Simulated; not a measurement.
Values are calculated unless marked as measured or tabulated.
Orbital eigenvalues (eV) of the einsteinium ion Es64+, [Ar] 3d10 4s2 4p5, at several levels of relativity; Dirac values are averaged over j with weights 2j + 1. Spin-unpolarised spherical Kohn-Sham, PBEsol, point nucleus unless stated (finite: rms radius 5.8505 fm), a radial shooting solver on a logarithmic mesh with Libxc functionals. A level marked "c x" has the speed of light scaled by that factor and shares open shells by 2j + 1; other Dirac levels either fill j = l - 1/2 first or share by 2j + 1.

shell,non-rel.,scalar-rel.,"Dirac, 2j+1 shares","Dirac, c x 1.5","change of magnitude, last against first (%)"
1s,-120870,-143310,-142910,-128840,+6.60
2s,-24461,-30758,-30649,-26658,+8.98
2p,-23857,-25546,-26040,-24666,+3.39
3s,-8976.3,-10702,-10672,-9589.6,+6.83
3p,-8690.7,-9263.6,-9378.3,-8955.1,+3.04
3d,-8170.8,-8211.8,-8196.9,-8187.7,+0.21
4s,-4524.3,-5157.3,-5147.6,-4754.7,+5.09
4p,-4392.6,-4624.3,-4662.2,-4498.7,+2.41

Timing: 4 timed runs behind this needed 0.07 to 0.1 s of wall time each, on one thread (processor not recorded).
